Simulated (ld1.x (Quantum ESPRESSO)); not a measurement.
**Building the RRKJ potential for strontium (PBE, non-relativistic).**

Input for ld1.x (Quantum ESPRESSO) 7.5:

```
&input
   title='Sr', zed=38., rel=0, dft='PBE', iswitch=3,
   config='[Kr] 4d0 5s1.75 5p0.25',
   nld=3, rlderiv=2.95, eminld=-5.0, emaxld=5.0, deld=0.02
 /
 &inputp
   pseudotype=2, tm=.false., rho0=0.02, lloc=-2, rcloc=2.65,
   nlcc=.true.,
   file_pseudopw='Sr.UPF', file_wfcaegen='ae.wfc', file_wfcncgen='nc.wfc', file_beta='beta', file_chi='chi'
 /
3
4S  1  0   2.00   0.00  1.45  1.45  0.0
4P  2  1   6.00   0.00  2.55  2.55  0.0
4D  3  2   0.00   0.00  2.70  2.70  0.0
 &test
   configts(1)='4s2 4p6 4d0 5s1.75 5p0.25'
 /
```

Command:

```bash
ld1.x < Sr.in > Sr.out
```

Resulting log (shortened: banner, matrices, multipoles, cross overlaps and the repeated all-electron block are left out):

```
Program LD1 v.7.5
     --------------------------- All-electron run ----------------------------

     Sr

     atomic number is 38.00
     dft =PBE   lsd =0 sic =0 latt =0  beta=0.20 tr2=1.0E-14
     Exchange-correlation= PBE
                           (   1   4   3   4   0   0   0)
     mesh =1221 r(mesh) = 100.72700 a.u. xmin = -7.00 dx = 0.01250
     1 Ry =  13.60569312 eV

     n l     nl                  e(Ry)          e(Ha)          e(eV)
     1 0     1S 1( 2.00)     -1147.4879      -573.7440    -15612.3686
     2 0     2S 1( 2.00)      -153.2009       -76.6005     -2084.4047
     2 1     2P 1( 6.00)      -139.5777       -69.7889     -1899.0514
     3 0     3S 1( 2.00)       -23.6416       -11.8208      -321.6610
     3 1     3P 1( 6.00)       -18.6561        -9.3281      -253.8297
     4 0     4S 1( 2.00)        -2.9338        -1.4669       -39.9166
     4 1     4P 1( 6.00)        -1.7091        -0.8546       -23.2537
     3 2     3D 1(10.00)        -9.6351        -4.8175      -131.0922
     4 2     4D 1( 0.00)        -0.1305        -0.0653        -1.7758
     5 0     5S 1( 1.75)        -0.2676        -0.1338        -3.6406
     5 1     5P 1( 0.25)        -0.1085        -0.0543        -1.4763

     final scf error:  9.6E-16 reached in  23 iterations

     Etot =   -6265.862542 Ry,   -3132.931271 Ha,  -85251.402893 eV

     Ekin =    6262.549629 Ry,    3131.274814 Ha,   85206.328414 eV
     Encl =  -14939.204263 Ry,   -7469.602131 Ha, -203258.228699 eV
     Eh   =    2617.385809 Ry,    1308.692904 Ha,   35611.348096 eV
     Exc  =    -206.593716 Ry,    -103.296858 Ha,   -2810.850704 eV

     normalization and overlap integrals

     s(1S/1S) =  1.000000  <r> =   0.0402  <r2> =    0.0022  r(max) =   0.0266
     s(2S/2S) =  1.000000  <r> =   0.1770  <r2> =    0.0369  r(max) =   0.1496
     s(2P/2P) =  1.000000  <r> =   0.1523  <r2> =    0.0283  r(max) =   0.1179
     s(3S/3S) =  1.000000  <r> =   0.5034  <r2> =    0.2907  r(max) =   0.4437
     s(3P/3P) =  1.000000  <r> =   0.5033  <r2> =    0.2955  r(max) =   0.4328
     s(4S/4S) =  1.000000  <r> =   1.3837  <r2> =    2.1756  r(max) =   1.2213
     s(4P/4P) =  1.000000  <r> =   1.5730  <r2> =    2.8513  r(max) =   1.3330
     s(3D/3D) =  1.000000  <r> =   0.4968  <r2> =    0.3006  r(max) =   0.3772
     s(4D/4D) =  1.000000  <r> =   3.2654  <r2> =   13.7742  r(max) =   2.0389
     s(5S/5S) =  1.000000  <r> =   4.3766  <r2> =   21.8053  r(max) =   3.7619
     s(5P/5P) =  1.000000  <r> =   5.8455  <r2> =   39.3462  r(max) =   4.8303

     ------------------------ End of All-electron run ------------------------

     --------------------- Generating NC pseudopotential ---------------------

      Generating local potential from pseudized AE potential:
      Matching radius rcloc =   2.6500
      Enforcing V''(0)=0 (lloc=-2)

      Local pseudo, rcloc= 2.618 Estimated cut-off energy=     4.53 Ry

      Computing core charge for nlcc:

       r > 0.89 : true rho core
       r < 0.89 : rho core = a sin(br)/r    a=  15.04  b=   3.03

      Integrated core pseudo-charge :   7.63

      Wfc   4S  rcut= 1.437  Estimated cut-off energy=       23.07 Ry
      Using 4 Bessel functions for this wfc, rho(0) = 0.020
      This function has    0 nodes for 0 < r <    1.437

      Wfc   4P  rcut= 2.553  Estimated cut-off energy=       28.22 Ry
      This function has    0 nodes for 0 < r <    2.553

      Wfc   4D  rcut= 2.684  Estimated cut-off energy=       32.11 Ry
      This function has    0 nodes for 0 < r <    2.684

     ------------------- End of pseudopotential generation -------------------

     Computing logarithmic derivative in   2.94817
     Message from routine compute phi:
     negative determinant

      ld=  -0.173298 f2ae -0.069334 faenor  0.592415
     Computing logarithmic derivative in   2.94817
     Computing the partial wave expansion
     R is outside the sphere for l=    0 j= 0.00
     R is outside the sphere for l=    1 j= 0.00
     R is outside the sphere for l=    2 j= 0.00

     ---------------------- Testing the pseudopotential ----------------------

     Sr

     atomic number is 38.00   valence charge is 10.00
     dft =PBE   lsd =0 sic =0 latt =0  beta=0.20 tr2=1.0E-14
     mesh =1221 r(mesh) = 100.72700 xmin = -7.00 dx = 0.01250

     n l     nl             e AE (Ry)        e PS (Ry)    De AE-PS (Ry)
     1 0     4S   1( 2.00)       -2.93382       -2.93382       -0.00000
     2 1     4P   1( 6.00)       -1.70912       -1.70912        0.00000
     3 2     4D   1( 0.00)       -0.13052       -0.13052        0.00000
     2 0     5S   1( 1.75)       -0.26758       -0.26061       -0.00697  !
     3 1     5P   1( 0.25)       -0.10851       -0.10561       -0.00290

     eps = 1.1E-15  iter = 11

     Etot =   -6265.862542 Ry,   -3132.931271 Ha,  -85251.402893 eV
     Etotps =   -72.346691 Ry,     -36.173346 Ha,    -984.326882 eV

     Ekin =      17.588583 Ry,       8.794292 Ha,     239.304865 eV
     Encl =    -100.772172 Ry,     -50.386086 Ha,   -1371.075248 eV
     Ehrt =      46.652256 Ry,      23.326128 Ha,     634.736284 eV
     Ecxc =     -21.053977 Ry,     -10.526989 Ha,    -286.453954 eV
     (Ecc =     -11.035084 Ry,      -5.517542 Ha,    -150.139969 eV)
     Epseu=     -14.761382 Ry,      -7.380691 Ha,    -200.838829 eV

     ---------------------- End of pseudopotential test ----------------------
```

ld1.x takes every shell without a wave as core, so the model core holds the 5p, 5s electrons as well and exchange and correlation see them twice. This cancels in the reference configuration, but the file is broken for other ones, and its errors say nothing about a proper core correction.

Generation and configuration tests took about 0.9 s on one core of a shared server CPU.
